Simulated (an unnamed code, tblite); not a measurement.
Cost and result up the ladder for NbCpOF2 (C₅H₅F₂NbO) (14 atoms). The state is a singlet with charge 0. Geometry: PBE0-D4/def2-SVP.

```xyz
14

Nb    0.9847    0.9143    0.3356
C     0.1903   -1.3531   -0.5406
C    -0.3675   -0.3418   -1.3531
C    -1.2207    0.4577   -0.5457
C    -1.1839   -0.0619    0.7725
C    -0.2984   -1.1707    0.7759
H     0.9189   -2.1002   -0.8545
H    -0.1546   -0.1783   -2.4090
H    -1.7929    1.3255   -0.8728
H    -1.7189    0.3406    1.6318
H    -0.0252   -1.7651    1.6472
O     0.4824    2.3704    1.0441
F     1.9818    1.4063   -1.1809
F     2.2038    0.1563    1.5494
```

The unnamed code on 2 threads of AMD EPYC 7R13 on a shared host and a share (18 GiB) of an NVIDIA H100 80GB HBM3; xTB runs through tblite. Times are rough, summed over both states, and most runs start from the orbitals of an earlier one. PBE0-D4/def2-TZVP serves as the yardstick here, not as an exact answer. The other state is a doublet.

In the def2 sets Nb takes a core potential; there is no spin–orbit coupling. The xTB rows come from tblite.

Raw xTB energies of ions are shifted by several eV.

```tsv
level	functions	wall time
GFN2-xTB	46	–
GFN1-xTB	51	–
B97M-V/def2-TZVP	318	15 s
PBE-D4/def2-TZVP	318	16 s
PBE0-D4/def2-TZVP (with forces)	318	16 s
```

(1) Estimate what each level gives for the vertical IE (eV).

Results:

(1) 
| level | vertical IE (eV) | difference from PBE0-D4/def2-TZVP (eV) |
| --- | --- | --- |
| GFN2-xTB | 14.73 | 5.16 |
| GFN1-xTB | 14.36 | 4.79 |
| B97M-V/def2-TZVP | 9.41 | -0.15 |
| PBE-D4/def2-TZVP | 9.35 | -0.22 |
| PBE0-D4/def2-TZVP (with forces) | 9.57 | 0.00 |
